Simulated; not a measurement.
Nudged elastic band run: C3H10N2Si

Input file:

```yaml
crystal:
  periodic: [false, false, false]
  atoms:
    - { symbol: "N", position_ang: [-1.291786, -1.606491, 0.06949] }
    - { symbol: C, position_ang: [-0.125133, -0.927457, -0.395284] }
    - { symbol: C, position_ang: [1.211229, -1.218852, 0.358789] }
    - { symbol: C, position_ang: [1.427703, 0.317039, 0.499008] }
    - { symbol: "N", position_ang: [0.057143, 0.523684, -0.030266] }
    - { symbol: Si, position_ang: [-0.878681, 1.970529, -0.413566] }
    - { symbol: H, position_ang: [-1.511542, -1.476993, 1.049045] }
    - { symbol: H, position_ang: [-2.100918, -1.607576, -0.535237] }
    - { symbol: H, position_ang: [-0.052623, -1.10043, -1.477547] }
    - { symbol: H, position_ang: [1.964273, -1.773895, -0.204947] }
    - { symbol: H, position_ang: [1.030697, -1.723741, 1.311643] }
    - { symbol: H, position_ang: [2.226646, 0.709357, -0.146391] }
    - { symbol: H, position_ang: [1.584761, 0.695043, 1.516623] }
    - { symbol: H, position_ang: [-0.906888, 2.906921, 0.767269] }
    - { symbol: H, position_ang: [-0.382287, 2.778645, -1.595979] }
    - { symbol: H, position_ang: [-2.275795, 1.511416, -0.72835] }
basis:
  gaussian: { orbitals: "6-31G" }
hamiltonian:
  xc: b3lyp
  dispersion: d4
neb:
  order_check: false
  images: 7
  f_tol: 0.05
  max_iterations: 42
  final_atoms:
    - { symbol: "N", position_ang: [-1.13989455, -1.73007703, 0.02247289] }
    - { symbol: C, position_ang: [-0.08067625, -0.84815499, -0.24427196] }
    - { symbol: C, position_ang: [1.31447902, -1.13462265, 0.31865466] }
    - { symbol: C, position_ang: [1.6068832, 0.37920806, 0.6574541] }
    - { symbol: "N", position_ang: [-0.10516986, 0.56524867, 0.4791001] }
    - { symbol: Si, position_ang: [-0.68782726, 2.0873306, -0.36216288] }
    - { symbol: H, position_ang: [-1.11350144, -2.3175287, 0.83880183] }
    - { symbol: H, position_ang: [-1.97333086, -1.74701663, -0.54054833] }
    - { symbol: H, position_ang: [-0.04169356, -0.59606122, -1.30787972] }
    - { symbol: H, position_ang: [1.98448184, -1.64993464, -0.37982758] }
    - { symbol: H, position_ang: [1.24853945, -1.75085173, 1.23020436] }
    - { symbol: H, position_ang: [1.93196086, 0.84704978, -0.30676488] }
    - { symbol: H, position_ang: [-0.47529166, 0.46137042, 1.4234714] }
    - { symbol: H, position_ang: [0.21393646, 3.21259414, 0.02928355] }
    - { symbol: H, position_ang: [-0.59591842, 1.79348024, -1.82789669] }
    - { symbol: H, position_ang: [-2.11017797, 2.40516467, 0.01420913] }
  initial_path:
    images:
      - { positions_ang: [[-1.291786, -1.606491, 0.06949], [-0.125133, -0.927457, -0.395284], [1.211229, -1.218852, 0.358789], [1.427703, 0.317039, 0.499008], [0.057143, 0.523684, -0.030266], [-0.878681, 1.970529, -0.413566], [-1.511542, -1.476993, 1.049045], [-2.100918, -1.607576, -0.535237], [-0.052623, -1.10043, -1.477547], [1.964273, -1.773895, -0.204947], [1.030697, -1.723741, 1.311643], [2.226646, 0.709357, -0.146391], [1.584761, 0.695043, 1.516623], [-0.906888, 2.906921, 0.767269], [-0.382287, 2.778645, -1.595979], [-2.275795, 1.511416, -0.72835]] }
      - { positions_ang: [[-1.24581424, -1.63489726, 0.05666446], [-0.11374178, -0.9050154, -0.41182815], [1.19983464, -1.21688227, 0.34671151], [1.43473309, 0.31706255, 0.48816682], [0.02371698, 0.50399311, 0.03165979], [-0.85922658, 1.95306452, -0.39410931], [-1.44201082, -1.51162345, 1.04259813], [-2.0806634, -1.54616207, -0.49318217], [-0.02364233, -1.02143626, -1.48490941], [1.96766642, -1.76361627, -0.20893005], [1.03493252, -1.72282918, 1.31046969], [2.18018497, 0.71965545, -0.18518847], [1.32765918, 0.69040724, 1.47557197], [-0.82241248, 2.92511217, 0.74114526], [-0.33535227, 2.63592827, -1.60678126], [-2.26906488, 1.55443786, -0.66375881]] }
      - { positions_ang: [[-1.19984249, -1.66330352, 0.04383893], [-0.10235056, -0.88257381, -0.42837229], [1.18844028, -1.21491253, 0.33463402], [1.44176318, 0.31708609, 0.47732564], [-0.00970904, 0.48430221, 0.09358559], [-0.83977217, 1.93560004, -0.37465262], [-1.37247965, -1.5462539, 1.03615126], [-2.06040881, -1.48474813, -0.45112735], [0.00533835, -0.94244252, -1.49227182], [1.97105984, -1.75333755, -0.21291311], [1.03916803, -1.72191736, 1.30929637], [2.13372395, 0.7299539, -0.22398595], [1.07055736, 0.68577149, 1.43452094], [-0.73793697, 2.94330334, 0.71502153], [-0.28841755, 2.49321153, -1.61758353], [-2.26233477, 1.59745973, -0.59916761]] }
      - { positions_ang: [[-1.15387073, -1.69170978, 0.03101339], [-0.09095934, -0.86013221, -0.44491644], [1.17704592, -1.2129428, 0.32255653], [1.44879327, 0.31710964, 0.46648446], [-0.04313506, 0.46461132, 0.15551138], [-0.82031775, 1.91813556, -0.35519593], [-1.30294847, -1.58088436, 1.02970438], [-2.04015421, -1.4233342, -0.40907252], [0.03431902, -0.86344878, -1.49963422], [1.97445327, -1.74305882, -0.21689616], [1.04340355, -1.72100554, 1.30812306], [2.08726292, 0.74025236, -0.26278342], [0.81345554, 0.68113573, 1.39346991], [-0.65346145, 2.9614945, 0.68889779], [-0.24148282, 2.3504948, -1.62838579], [-2.25560465, 1.64048159, -0.53457642]] }
      - { positions_ang: [[-1.10789897, -1.72011604, 0.01818785], [-0.07956812, -0.83769061, -0.46146059], [1.16565156, -1.21097307, 0.31047904], [1.45582336, 0.31713318, 0.45564328], [-0.07656109, 0.44492042, 0.21743717], [-0.80086334, 1.90067107, -0.33573924], [-1.23341729, -1.61551481, 1.02325751], [-2.01989962, -1.36192026, -0.36701769], [0.0632997, -0.78445504, -1.50699663], [1.97784669, -1.7327801, -0.22087921], [1.04763906, -1.72009372, 1.30694974], [2.0408019, 0.75055081, -0.30158089], [0.55635372, 0.67649998, 1.35241888], [-0.56898593, 2.97968567, 0.66277406], [-0.1945481, 2.20777806, -1.63918806], [-2.24887453, 1.68350345, -0.46998522]] }
      - { positions_ang: [[-1.11589787, -1.72260629, 0.01925911], [-0.07984515, -0.84030671, -0.40716343], [1.20285843, -1.19188546, 0.31252294], [1.49358832, 0.3326519, 0.50609599], [-0.08371328, 0.47500249, 0.28285291], [-0.77260432, 1.94733596, -0.34234515], [-1.20343833, -1.79101828, 0.97714359], [-2.00825743, -1.45819435, -0.41040035], [0.03705138, -0.73735659, -1.4572174], [1.97950548, -1.71206873, -0.2606163], [1.09786416, -1.72778322, 1.2877634], [2.01359164, 0.77467555, -0.30287689], [0.29844237, 0.62271759, 1.37018201], [-0.37325534, 3.03791279, 0.50440143], [-0.29489068, 2.10420361, -1.68636522], [-2.21420039, 1.86391876, -0.34893663]] }
      - { positions_ang: [[-1.12389676, -1.72509654, 0.02033037], [-0.08012218, -0.8429228, -0.35286627], [1.24006529, -1.17279786, 0.31456685], [1.53135328, 0.34817062, 0.55654869], [-0.09086547, 0.50508455, 0.34826864], [-0.7443453, 1.99400084, -0.34895106], [-1.17345937, -1.96652175, 0.93102967], [-1.99661524, -1.55446844, -0.45378301], [0.01080307, -0.69025813, -1.40743817], [1.98116426, -1.69135737, -0.30035339], [1.14808926, -1.73547273, 1.26857705], [1.98638138, 0.79880029, -0.30417289], [0.04053103, 0.5689352, 1.38794514], [-0.17752474, 3.09613991, 0.3460288], [-0.39523326, 2.00062915, -1.73354237], [-2.17952625, 2.04433406, -0.22788805]] }
      - { positions_ang: [[-1.13189566, -1.72758679, 0.02140163], [-0.08039921, -0.84553889, -0.29856912], [1.27727216, -1.15371026, 0.31661076], [1.56911824, 0.36368934, 0.6070014], [-0.09801766, 0.53516661, 0.41368437], [-0.71608628, 2.04066572, -0.35555697], [-1.14348041, -2.14202523, 0.88491575], [-1.98497305, -1.65074253, -0.49716567], [-0.01544525, -0.64315968, -1.35765895], [1.98282305, -1.670646, -0.34009048], [1.19831435, -1.74316223, 1.24939071], [1.95917112, 0.82292504, -0.30546888], [-0.21738032, 0.51515281, 1.40570827], [0.01820586, 3.15436702, 0.18765618], [-0.49557584, 1.8970547, -1.78071953], [-2.14485211, 2.22474937, -0.10683946]] }
      - { positions_ang: [[-1.13989455, -1.73007703, 0.02247289], [-0.08067625, -0.84815499, -0.24427196], [1.31447902, -1.13462265, 0.31865466], [1.6068832, 0.37920806, 0.6574541], [-0.10516986, 0.56524867, 0.4791001], [-0.68782726, 2.0873306, -0.36216288], [-1.11350144, -2.3175287, 0.83880183], [-1.97333086, -1.74701663, -0.54054833], [-0.04169356, -0.59606122, -1.30787972], [1.98448184, -1.64993464, -0.37982758], [1.24853945, -1.75085173, 1.23020436], [1.93196086, 0.84704978, -0.30676488], [-0.47529166, 0.46137042, 1.4234714], [0.21393646, 3.21259414, 0.02928355], [-0.59591842, 1.79348024, -1.82789669], [-2.11017797, 2.40516467, 0.01420913]] }
```

Command:

```bash
$ dft run input.yaml --threads 1 --pin off --max-ram 2048MiB --backend cpu --events-out ev --progress --plain --runs-dir out
```

Output, in part (warnings, iteration lines, the closing report on the highest movable image, with atoms numbered from 0):

```
NEB end point (image 0): max|allowed force component| = 1.354e-2 eV/Å (the criterion of neb.relax_end_points is 1.000e-2)
NEB end point (image 8): max|allowed force component| = 1.339e-2 eV/Å (the criterion of neb.relax_end_points is 1.000e-2)
NEB iter   1: max|band force component| = 4.672e0 eV/Å  barrier→ = 4.6266 eV  barrier← = 1.6921 eV  Δτ_max = 0.2000 Å  (233 SCF iters)
NEB iter   2: max|band force component| = 2.264e0 eV/Å  barrier→ = 3.7769 eV  barrier← = 0.8424 eV  Δτ_max = 0.1988 Å  (197 SCF iters)
NEB iter   3: max|band force component| = 2.209e0 eV/Å  barrier→ = 3.6052 eV  barrier← = 0.6707 eV  Δτ_max = 0.1989 Å  (194 SCF iters)
NEB iter   4: max|band force component| = 6.409e-1 eV/Å  barrier→ = 3.5074 eV  barrier← = 0.5729 eV  Δτ_max = 0.2000 Å  (185 SCF iters)
NEB iter   5: max|band force component| = 1.150e0 eV/Å  barrier→ = 3.4418 eV  barrier← = 0.5073 eV  Δτ_max = 0.1008 Å  (183 SCF iters)
NEB iter   6: max|band force component| = 5.275e-1 eV/Å  barrier→ = 3.3523 eV  barrier← = 0.4178 eV  Δτ_max = 0.0900 Å  (184 SCF iters)
NEB iter   7: max|band force component| = 3.394e-1 eV/Å  barrier→ = 3.2887 eV  barrier← = 0.3542 eV  CI = image 5  Δτ_max = 0.1962 Å  (180 SCF iters)
NEB iter   8: max|band force component| = 5.838e-1 eV/Å  barrier→ = 3.4631 eV  barrier← = 0.5286 eV  CI = image 5  Δτ_max = 0.1004 Å  (187 SCF iters)
NEB iter   9: max|band force component| = 5.225e-1 eV/Å  barrier→ = 3.4846 eV  barrier← = 0.5502 eV  CI = image 5  Δτ_max = 0.0445 Å  (180 SCF iters)
NEB iter  10: max|band force component| = 1.844e-1 eV/Å  barrier→ = 3.4724 eV  barrier← = 0.5379 eV  CI = image 5  Δτ_max = 0.0355 Å  (172 SCF iters)
NEB iter  11: max|band force component| = 1.175e-1 eV/Å  barrier→ = 3.4698 eV  barrier← = 0.5353 eV  CI = image 5  Δτ_max = 0.0502 Å  (174 SCF iters)
NEB iter  12: max|band force component| = 8.523e-2 eV/Å  barrier→ = 3.4668 eV  barrier← = 0.5323 eV  CI = image 5  Δτ_max = 0.0406 Å  (176 SCF iters)
NEB iter  13: max|band force component| = 6.627e-2 eV/Å  barrier→ = 3.4654 eV  barrier← = 0.5309 eV  CI = image 5  Δτ_max = 0.0316 Å  (168 SCF iters)
NEB iter  14: max|band force component| = 6.058e-2 eV/Å  barrier→ = 3.4646 eV  barrier← = 0.5302 eV  CI = image 5  Δτ_max = 0.0386 Å  (170 SCF iters)
NEB iter  15: max|band force component| = 6.335e-2 eV/Å  barrier→ = 3.4642 eV  barrier← = 0.5297 eV  CI = image 5  Δτ_max = 0.0193 Å  (175 SCF iters)
NEB iter  16: max|band force component| = 2.613e-2 eV/Å  barrier→ = 3.4639 eV  barrier← = 0.5294 eV  CI = image 5  Δτ_max = 0.0144 Å  (325 SCF iters)
NEB iter  17: max|band force component| = 1.217e-1 eV/Å  barrier→ = 3.4638 eV  barrier← = 0.5293 eV  CI = image 5  Δτ_max = 0.0263 Å  (24 SCF iters)
NEB iter  18: max|band force component| = 4.508e-2 eV/Å  barrier→ = 3.4637 eV  barrier← = 0.5293 eV  CI = image 5  Δτ_max = 0.0000 Å  (339 SCF iters)
Total energy: -14125.21775190 eV, -519.0921779659 hartree
Atom 0 at    -1.166133    -1.693363    -0.015143 Å, force     0.011496     0.019672    -0.004046 eV/Å
Atom 1 at    -0.072616    -0.809926    -0.253478 Å, force    -0.020774    -0.010795     0.020730 eV/Å
Atom 2 at     1.298035    -1.214729     0.345740 Å, force     0.003669     0.006739    -0.018620 eV/Å
Atom 3 at     1.745855     0.202460     0.774157 Å, force     0.030101     0.029318    -0.037752 eV/Å
Atom 4 at    -0.156021     0.577110     0.352903 Å, force     0.003847    -0.006762    -0.005449 eV/Å
Atom 5 at    -0.908251     2.017776    -0.400204 Å, force    -0.000654    -0.005415     0.000406 eV/Å
Atom 6 at    -1.391978    -1.879318     0.952752 Å, force     0.002867     0.000019    -0.001230 eV/Å
Atom 7 at    -1.967970    -1.628932    -0.626161 Å, force     0.006302    -0.001712     0.000245 eV/Å
Atom 8 at     0.025410    -0.685994    -1.338855 Å, force    -0.000348     0.003231    -0.013206 eV/Å
Atom 9 at     1.926743    -1.730215    -0.387293 Å, force    -0.005685     0.004284     0.006402 eV/Å
Atom 10 at     1.179071    -1.875268     1.212120 Å, force    -0.000174    -0.009191     0.012064 eV/Å
Atom 11 at     2.302328     0.737647    -0.015927 Å, force    -0.028622    -0.028905     0.039574 eV/Å
Atom 12 at     0.502358     0.655645     1.281264 Å, force    -0.003257    -0.001810    -0.000020 eV/Å
Atom 13 at    -0.336084     3.226452     0.275873 Å, force     0.000685     0.001001    -0.000182 eV/Å
Atom 14 at    -0.599334     2.058520    -1.875763 Å, force     0.000170    -0.000725    -0.000577 eV/Å
Atom 15 at    -2.404617     2.019336    -0.237685 Å, force     0.000377     0.001049     0.001660 eV/Å
Dipole moment:    -0.329871    -0.084808    -0.290066 e Å
```

It converged. The band force fell under the threshold earlier too, but the program's further tests of the path sent the band on. Neighbouring images differ by up to 1.9 eV, so the band resolves the path poorly. A vibrational analysis at the climbing image gives one clearly imaginary mode, 1050i cm⁻¹: a first-order saddle point. The orbitals stay closed-shell, which can raise the energy where a bond breaks towards radicals; this wasn't checked here. Limits of this set-up: no polarisation functions.

Final band (atoms are numbered from 1 in the order of the input):

| image | path coordinate (Å) | energy (kcal/mol) | C4–H13 (Å) | N5–H13 (Å) |
| --- | --- | --- | --- | --- |
| 0 | 0.00 | 0.0 | 1.10 | 2.18 |
| 1 | 0.56 | 0.1 | 1.10 | 2.18 |
| 2 | 1.12 | 0.4 | 1.10 | 2.18 |
| 3 | 1.67 | 4.1 | 1.08 | 2.05 |
| 4 | 2.23 | 46.8 | 1.10 | 1.61 |
| 5 | 2.79 | 79.9 | 1.42 | 1.14 |
| 6 | 3.51 | 71.3 | 2.05 | 1.02 |
| 7 | 4.23 | 67.8 | 2.21 | 1.02 |
| 8 | 4.95 | 67.7 | 2.22 | 1.02 |

Time of the run: 11 min on 1 thread of Arm Neoverse V2, on a shared host, peak memory 0.2 GiB.
